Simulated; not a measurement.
One change: `C#C[SiH2][AlH][SiH3]` becomes `C#C[SiH2]C[SiH3]`.

PBE0-D4/def2-TZVP geometries, multiplicity 1. Each molecule was computed in one conformer, which needn't be the lowest.

```tsv
property	`C#C[SiH2][AlH][SiH3]`
HOMO energy (PBE0/def2-TZVPP) / eV	-7.05
LUMO energy (PBE/def2-TZVPP) / eV	-2.31
HOMO–LUMO gap (PBE/def2-TZVPP) / eV	3.82
size of the dipole moment (ωB97M-V/def2-TZVPP) / D	1.55
size of the dipole moment (B3LYP/def2-TZVPP) / D	1.44
LUMO energy (ωB97M-V/def2-TZVPP) / eV	0.41
```

Q: Give the same properties after the change, and the shifts. (Best estimate.)

A: The calculation gave: 
```
                                          property  `C#C[SiH2]C[SiH3]`  shift
                HOMO energy (PBE0/def2-TZVPP) / eV               -8.18  -1.13
                 LUMO energy (PBE/def2-TZVPP) / eV               -1.15   1.16
               HOMO–LUMO gap (PBE/def2-TZVPP) / eV                5.83   2.01
size of the dipole moment (ωB97M-V/def2-TZVPP) / D                1.16  -0.39
  size of the dipole moment (B3LYP/def2-TZVPP) / D                1.11  -0.33
             LUMO energy (ωB97M-V/def2-TZVPP) / eV                1.56   1.15
```

With PBE0 the HOMO falls by 1.13 eV and the LUMO rises by 1.25 eV, so the gap widens by about 2.38 eV. PBE moves the HOMO by -0.85 eV and ωB97M-V by -1.47 eV. Dipoles are sizes alone; their direction can turn.

B3LYP here is the variant with VWN-RPA as its local correlation; programs differ in this.

Positive LUMOs are unbound, so they and the gaps depend on the basis.

Wall times of runs on species here (12 to 13 atoms): PBE0-D4/def2-TZVPP single point (2 runs), 2.5 to 3.7 s each; B97M-V/def2-TZVPP single point, 4.8 s; wB97M-V/def2-TZVPP single point (2 runs), 7.5 to 15 s each; PBE0-D4/def2-TZVP relaxation (2 runs), 21 s to 3.1 min each; PBE0-D4/def2-TZVP vibrational analysis, 2 min. They ran on 4 threads of Arm Neoverse V1 (where recorded). Some hosts were shared, and the program was a development build.
